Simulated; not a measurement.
Results of a calculation; reference values are marked as such.
Fm66+, 34 electrons, occupied as [Ar] 3d10 4s2 4p4 (the NIST ground configuration).

Level of theory: non-relativistic Kohn-Sham, PBE, spin-polarised, spherical densities, point nucleus; open shells are filled with parallel spins first (spin-orbit coupling, left out, can overturn this in heavy ions); relativity is left out, which matters for an element this heavy (a radial shooting solver on a logarithmic mesh with Libxc functionals).

Energy parts (hartree):
part                       energy
total                 -27486.0519
kinetic                27484.1207
electron-nucleus      -59059.9067
Hartree                 4420.4178
exchange-correlation    -330.6837

Orbitals (lengths in bohr, moments of r in powers of bohr; r(max) is where P^2 peaks):
| orbital | occ. | eigenvalue (hartree) | r(max) | <1/r> |
|---|---|---|---|---|
| 1s up | 1 | -4541.841 | 0.01004 | 99.44 |
| 1s down | 1 | -4541.730 | 0.01004 | 99.44 |
| 2s up | 1 | -924.4919 | 0.05413 | 23.71 |
| 2s down | 1 | -924.4351 | 0.05413 | 23.71 |
| 2p up | 3 | -902.0697 | 0.04185 | 23.75 |
| 2p down | 3 | -901.9746 | 0.04185 | 23.75 |
| 3s up | 1 | -342.3215 | 0.1440 | 9.626 |
| 3s down | 1 | -342.2259 | 0.1440 | 9.628 |
| 3p up | 3 | -331.7249 | 0.1345 | 9.587 |
| 3p down | 3 | -331.6155 | 0.1345 | 9.588 |
| 3d up | 5 | -312.4460 | 0.1042 | 9.514 |
| 3d down | 5 | -312.3479 | 0.1042 | 9.515 |
| 4s up | 1 | -174.0743 | 0.2911 | 5.007 |
| 4s down | 1 | -173.5965 | 0.2910 | 5.005 |
| 4p up | 3 | -169.1864 | 0.2850 | 4.963 |
| 4p down | 1 | -168.7122 | 0.2849 | 4.963 |
| 4d up | 0 | -160.6480 | 0.2670 | 4.875 |
| 4d down | 0 | -160.2148 | 0.2667 | 4.879 |
| 5s up | 0 | -105.2688 | 0.4970 | 3.063 |
| 5s down | 0 | -105.0806 | 0.4973 | 3.062 |

The highest occupied level is 4p down at -4590.9 eV. Virial ratio -V/T = 2.00007. The density falls to 0.001 e/bohr^3 at r = 0.74 bohr. The spin density at the nucleus is -6.635 e/bohr^3 (1s -9.336, 2s 0.974, 3s -0.730, 4s 2.457). Spin moment in Bohr magnetons: 2. For comparison, the ionisation energy in NIST's Atomic Spectra Database is 4760 eV (theoretical). In exact Kohn-Sham theory the highest level is minus the ionisation energy, but local and semilocal functionals leave it too shallow, through self-interaction and a potential that decays too fast; potentials with the right tail come closer. The electron density at the nucleus is 7.252e+05 e/bohr^3. Summed over all electrons, <r^2> = 0.9623 bohr^2, which gives a Langevin (diamagnetic) susceptibility term of -0.762 x 10^-6 cm^3/mol.

The run behind this took 0.12 s on one thread (processor not recorded).
